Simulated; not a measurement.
Stepwise reaction of `C[O][Ga]([NH2])[NH2]` with hydrogen fluoride, as a gas-phase model of exchange steps in deposition or etching. ΔE in kJ/mol.

Calculated with an electronic-structure code (gas phase, PBE0-D4/def2-TZVP geometries, no zero-point term in ΔE). CBS: MP2 limit from def2 TZ/QZ plus the TZ coupled-cluster correction, frozen cores. This one scheme is used for every species. DFT in def2-TZVPP. B3LYP here is the variant with VWN-RPA as its local correlation; programs differ in this. For Ga outer-core shells are correlated without core-valence functions, which leaves a few kJ/mol of doubt a bond. Scalar relativity is left out up to krypton. Each species was taken in one conformer, which may not be the lowest.

```json
{"step": "1", "reaction": "`C[O][Ga]([NH2])[NH2]` + H–F → `C[O][Ga]([NH2])[F]` + NH₃", "PBE-D4": "-58.5", "B3LYP-D4": "-61.0", "ωB97M-V": "-60.1", "CCSD(T)/CBS": "-49.1"}
{"step": "2", "reaction": "`C[O][Ga]([NH2])[F]` + H–F → `C[O][Ga]([F])[F]` + NH₃", "PBE-D4": "-34.2", "B3LYP-D4": "-35.6", "ωB97M-V": "-34.8", "CCSD(T)/CBS": "-25.1"}
```

Question: By hand: ΔE of the 2 steps together at CCSD(T)/CBS.

Answer: (-49.1) + (-25.1) = -74.2 kJ/mol, or -37.1 kJ/mol a step.

In ΔE each step is higher than the one before. All are downhill at CCSD(T)/CBS. PBE-D4 differs from CCSD(T)/CBS by -9.4 to -9.1 kJ/mol a step. Isolated molecules leave out the surface, adducts and barriers. Largest T1 diagnostic: 0.014.

Wall times of runs on species here (2 to 12 atoms): PBE-D4/def2-TZVPP single point (5 runs), 0.2 to 16 s each; B3LYP-D4/def2-TZVPP single point (5 runs), 0.25 to 18 s each; wB97M-V/def2-TZVPP single point (5 runs), 0.55 to 31 s each; PBE0-D4/def2-TZVP vibrational analysis (4 runs), 1.2 s to 8.5 min each. They ran on 2 to 4 threads of AMD EPYC 7R13 or Intel Xeon at 2.5 GHz (where recorded). Some hosts were shared, so the times are rough. The program was a development build.
